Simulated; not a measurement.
Task: Coherent X-ray form factor from a spherical all-electron density. Calculated with a radial shooting solver on a logarithmic mesh with Libxc functionals: scalar-relativistic Kohn-Sham, PBE, spin-polarised, spherical densities, point nucleus.

sin(theta)/lambda (1/angstrom)  f0 (electrons)
0.05                                    97.047
0.1                                     94.362
0.15                                    90.397
0.2                                     85.706
0.25                                    80.784
0.3                                     75.980
0.4                                     67.403
0.5                                     60.382
0.6                                     54.633
0.8                                     45.737
1                                       39.158
1.25                                    32.913
1.5                                     27.892
2                                       20.254

The species is in the configuration that NIST lists as its ground one. Which atom or ion scatters so?

Result: The fermium ion Fm2+, [Rn] 5f12. Extrapolating in s^2 from the first two rows gives f0(0) = 97.9, near the electron count 98; among species with that count, the fall with angle is slower the higher Z, and the table is that of Z = 100; from so few rows the species is fixed only to a neighbour or two.

The calculation behind this needed 0.51 s of wall time on one thread (processor not recorded).
